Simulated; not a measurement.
The neptunium ion Np+, 92 electrons, occupied as [Rn] 5f4 6d1 7s1. Method: non-relativistic Kohn-Sham, Tao-Mo meta-GGA, spin-polarised, spherical densities, point nucleus; open shells are filled with parallel spins first (spin-orbit coupling, left out, can overturn this in heavy ions); meta-GGA in the generalised Kohn-Sham scheme; relativity is left out, which matters for an element this heavy; computed with a radial shooting solver on a logarithmic mesh with Libxc functionals.

Normalised radial functions P(r) = r R(r), r in bohr:

| r | 6s down | 6p up | 5f down |
|---|---|---|---|
| 0.002288 | 0.0587 | 0.0038 | 0.0000 |
| 0.002684 | 0.0662 | 0.0051 | 0.0000 |
| 0.00315 | 0.0740 | 0.0069 | 0.0000 |
| 0.003697 | 0.0821 | 0.0093 | 0.0000 |
| 0.004338 | 0.0901 | 0.0124 | 0.0000 |
| 0.005091 | 0.0975 | 0.0165 | 0.0000 |
| 0.005974 | 0.1036 | 0.0218 | 0.0000 |
| 0.007011 | 0.1078 | 0.0285 | 0.0000 |
| 0.008228 | 0.1090 | 0.0370 | 0.0001 |
| 0.009655 | 0.1059 | 0.0476 | 0.0001 |
| 0.01133 | 0.0975 | 0.0604 | 0.0002 |
| 0.0133 | 0.0823 | 0.0754 | 0.0003 |
| 0.0156 | 0.0593 | 0.0925 | 0.0006 |
| 0.01831 | 0.0280 | 0.1108 | 0.0011 |
| 0.02149 | -0.0109 | 0.1292 | 0.0019 |
| 0.02542 | -0.0578 | 0.1460 | 0.0034 |
| 0.02983 | -0.1038 | 0.1563 | 0.0058 |
| 0.035 | -0.1443 | 0.1570 | 0.0099 |
| 0.04108 | -0.1707 | 0.1435 | 0.0166 |
| 0.04821 | -0.1734 | 0.1118 | 0.0271 |
| 0.05657 | -0.1441 | 0.0598 | 0.0433 |
| 0.06639 | -0.0796 | -0.0103 | 0.0675 |
| 0.0779 | 0.0146 | -0.0903 | 0.1020 |
| 0.09142 | 0.1208 | -0.1651 | 0.1491 |
| 0.1073 | 0.2100 | -0.2134 | 0.2094 |
| 0.1259 | 0.2475 | -0.2133 | 0.2812 |
| 0.1477 | 0.2058 | -0.1507 | 0.3584 |
| 0.1734 | 0.0804 | -0.0292 | 0.4298 |
| 0.2035 | -0.0983 | 0.1230 | 0.4791 |
| 0.2388 | -0.2659 | 0.2555 | 0.4869 |
| 0.2802 | -0.3448 | 0.3109 | 0.4350 |
| 0.3315 | -0.2729 | 0.2433 | 0.3043 |
| 0.389 | -0.0609 | 0.0628 | 0.1092 |
| 0.4565 | 0.2166 | -0.1757 | -0.1374 |
| 0.5357 | 0.4414 | -0.3819 | -0.4051 |
| 0.6286 | 0.5003 | -0.4637 | -0.6533 |
| 0.7377 | 0.3426 | -0.3687 | -0.8420 |
| 0.8657 | 0.0099 | -0.1117 | -0.9434 |
| 1.016 | -0.3871 | 0.2327 | -0.9540 |
| 1.192 | -0.7249 | 0.5642 | -0.8902 |
| 1.399 | -0.9133 | 0.7950 | -0.7748 |
| 1.642 | -0.9220 | 0.8782 | -0.6313 |
| 1.927 | -0.7843 | 0.8180 | -0.4826 |
| 2.261 | -0.5740 | 0.6604 | -0.3466 |
| 2.653 | -0.3620 | 0.4675 | -0.2326 |
| 3.113 | -0.1958 | 0.2904 | -0.1450 |
| 3.654 | -0.0898 | 0.1573 | -0.0835 |
| 4.322 | -0.0325 | 0.0711 | -0.0422 |
| 5.072 | -0.0099 | 0.0284 | -0.0196 |
| 5.952 | -0.0024 | 0.0093 | -0.0080 |
| 6.985 | -0.0004 | 0.0024 | -0.0028 |
| 8.197 | -0.0001 | 0.0005 | -0.0008 |
| 9.619 | 0.0000 | 0.0001 | -0.0002 |
| 11.29 | 0.0000 | 0.0000 | 0.0000 |
| 13.25 | 0.0000 | 0.0000 | 0.0000 |

6s down: eigenvalue -41.312 eV, 5 radial nodes at r = 0.0206, 0.0762, 0.187, 0.403, 0.869 bohr, <r> = 1.68 bohr, 90 % of the charge inside 2.38 bohr. 6p up: eigenvalue -29.248 eV, 4 radial nodes at r = 0.0650, 0.179, 0.406, 0.914 bohr, <r> = 1.85 bohr, 90 % of the charge inside 2.66 bohr. 5f down (empty): eigenvalue -14.729 eV, 1 radial node at r = 0.419 bohr, <r> = 1.26 bohr, 90 % of the charge inside 2.00 bohr.

The calculation behind this needed 0.34 s (wall time) on one thread (processor not recorded).
